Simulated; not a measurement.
C4H9Al (`CC/C=[CH]/[AlH2]`). Charge 0, multiplicity 1. Geometry: relaxed with PBE0-D4/def2-TZVP. It is one conformer, not always the lowest.

```xyz
14

C    -0.506    0.563   -2.094
C     0.521   -0.171   -1.238
C     0.042   -0.382    0.160
C     0.627    0.065    1.280
Al   -0.174   -0.302    2.996
H    -0.704    1.561   -1.695
H    -1.455    0.022   -2.122
H    -0.153    0.672   -3.122
H     1.467    0.377   -1.222
H     0.725   -1.149   -1.691
H    -0.889   -0.950    0.239
H     1.552    0.631    1.149
H     0.470    0.206    4.357
H    -1.523   -1.143    3.002
```

(1) What is the dipole moment at r2SCAN/def2-TZVPP? (An estimate is asked.)

(2) And with PBE, B3LYP, ωB97M-V? (Estimate.)

(3) Give the Mulliken charges with r2SCAN, B3LYP, ωB97M-V in def2-TZVPP. (An estimate is asked.)

## Answers

(1) Computed: 1.71 D, with components (0.31, 0.12, -1.68) D in this frame, pointing from negative to positive charge.

(2) Computed: PBE 1.70 D, B3LYP 1.59 D, ωB97M-V 1.51 D.

(3) Computed: 
| atom | r2SCAN | B3LYP | ωB97M-V |
| --- | --- | --- | --- |
| C1 | -0.13 | -0.24 | -0.30 |
| C2 | 0.03 | -0.05 | -0.12 |
| C3 | -0.04 | -0.11 | -0.11 |
| C4 | -0.34 | -0.26 | -0.31 |
| Al5 | 0.50 | 0.43 | 0.41 |
| H6 | 0.05 | 0.08 | 0.10 |
| H7 | 0.04 | 0.08 | 0.10 |
| H8 | 0.04 | 0.08 | 0.11 |
| H9 | 0.02 | 0.05 | 0.07 |
| H10 | 0.03 | 0.07 | 0.09 |
| H11 | 0.08 | 0.10 | 0.11 |
| H12 | 0.05 | 0.08 | 0.09 |
| H13 | -0.16 | -0.14 | -0.11 |
| H14 | -0.16 | -0.15 | -0.12 |

B3LYP here is the variant with VWN-RPA as its local correlation; programs differ in this.

Wall-clock times of runs on this molecule (14 atoms): PBE0-D4/def2-TZVPP single point, 3.4 s; wB97M-V/def2-TZVPP single point, 14 s; PBE0-D4/def2-TZVP relaxation, 31 s. They ran on 4 threads of Arm Neoverse V1. The hosts were shared, so the times are rough. The program was a development build.
